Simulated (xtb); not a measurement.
xtb input (GFN1-xTB):

```bash
xtb mol.xyz --gfn 1 --opt tight --chrg 0 --uhf 0
```
mol.xyz:
```
6

C     -0.00000000    -0.00000000    -1.88659538
C     -0.00000000    -0.00000000    -0.68177999
C      0.00000000     0.00000000     0.68177999
C      0.00000000     0.00000000     1.88659538
H     -0.00000000    -0.00000000    -2.94883252
H      0.00000000     0.00000000     2.94883252
```

End of the output:

```
         :::::::::::::::::::::::::::::::::::::::::::::::::::::
         ::                     SUMMARY                     ::
         :::::::::::::::::::::::::::::::::::::::::::::::::::::
         :: total energy              -9.384516475547 Eh    ::
         :: gradient norm              0.000054982146 Eh/a0 ::
         :: HOMO-LUMO gap              4.941734422445 eV    ::
         ::.................................................::
         :: SCC energy                -9.670574243981 Eh    ::
         :: -> electrostatic           0.000909476182 Eh    ::
         :: repulsion energy           0.287474837411 Eh    ::
         :: dispersion energy         -0.001417068977 Eh    ::
         :: halogen bond corr.         0.000000000000 Eh    ::
         :: add. restraining           0.000000000000 Eh    ::
         :: total charge              -0.000000000000 e     ::
         :::::::::::::::::::::::::::::::::::::::::::::::::::::

           -------------------------------------------------
          |                Property Printout                |
           -------------------------------------------------

    * Orbital Energies and Occupations

         #    Occupation            Energy/Eh            Energy/eV
      -------------------------------------------------------------
         1        2.0000           -0.6438047             -17.5188
         2        2.0000           -0.6417750             -17.4636
         3        2.0000           -0.6085656             -16.5599
         4        2.0000           -0.5691161             -15.4864
         5        2.0000           -0.5403689             -14.7042
         6        2.0000           -0.5044219             -13.7260
         7        2.0000           -0.5044219             -13.7260
         8        2.0000           -0.4413331             -12.0093
         9        2.0000           -0.4413331             -12.0093 (HOMO)
        10                         -0.2597277              -7.0675 (LUMO)
        11                         -0.2597277              -7.0675
        12                         -0.1059420              -2.8828
        13                         -0.1059420              -2.8828
        14                         -0.1022038              -2.7811
        15                         -0.0993789              -2.7042
        16                          0.0640517               1.7429
        17                          0.2494133               6.7869
        18                          0.4471470              12.1675
        19                          1.2845708              34.9549
        20                          1.5902032              43.2716
      -------------------------------------------------------------
                  HL-Gap            0.1816054 Eh            4.9417 eV
             Fermi-level           -0.3505304 Eh           -9.5384 eV

  Mulliken/CM5 charges         n(s)   n(p)   n(d)
     1C    -0.07065 -0.12250   1.097  2.974  0.000
     2C     0.00347  0.00077   1.083  2.914  0.000
     3C     0.00347  0.00077   1.083  2.914  0.000
     4C    -0.07065 -0.12250   1.097  2.974  0.000
     5H     0.06717  0.12174   0.933  0.000  0.000
     6H     0.06717  0.12174   0.933  0.000  0.000

Wiberg/Mayer (AO) data.
largest (>0.10) Wiberg bond orders for each atom

 ---------------------------------------------------------------------------
     #   Z sym  total        # sym  WBO       # sym  WBO       # sym  WBO
 ---------------------------------------------------------------------------
     1   6 C    3.986 --     2 C    2.759     5 H    0.981     4 C    0.241
Note: The following floating-point exceptions are signalling: IEEE_UNDERFLOW_FLAG IEEE_DENORMAL
normal termination of xtb
     2   6 C    3.988 --     1 C    2.759     3 C    1.213
     3   6 C    3.988 --     4 C    2.759     2 C    1.213
     4   6 C    3.986 --     3 C    2.759     6 H    0.981     1 C    0.241
     5   1 H    0.993 --     1 C    0.981
     6   1 H    0.993 --     4 C    0.981
 ---------------------------------------------------------------------------

Topologies differ in total number of bonds
Writing topology from bond orders to xtbtopo.mol

 dipole moment from electron density (au)
     X       Y       Z
  -0.0000  -0.0000   0.0000  total (Debye):    0.000

           -------------------------------------------------
          |                Geometry Summary                 |
           -------------------------------------------------

      molecular mass/u    :       50.0588251
   center of mass at/Å    :       -0.0000000       0.0000000       0.0000000
  moments of inertia/u·Å² :        0.1462035E-19   0.1147021E+03   0.1147021E+03
rotational constants/cm⁻¹ :        0.1153025E+22   0.1469688E+00   0.1469688E+00

 * 2 selected distances

     #   Z          #   Z                                           value/Å
     1   6 C        2   6 C                                       1.2067555 (max)
     3   6 C        4   6 C                                       1.2067555 (min)

 * 1 distinct bonds (by element types)

   Z      Z             #   av. dist./Å        max./Å        min./Å
   6 C    6 C           2     1.2067555     1.2067555     1.2067555

optimized geometry written to: xtbopt.xyz

           -------------------------------------------------
          | TOTAL ENERGY               -9.384516475547 Eh   |
          | GRADIENT NORM               0.000054982146 Eh/α |
          | HOMO-LUMO GAP               4.941734422445 eV   |
           -------------------------------------------------

------------------------------------------------------------------------
------------------------------------------------------------------------
 total:
 SCF:
 ANC optimizer:
```
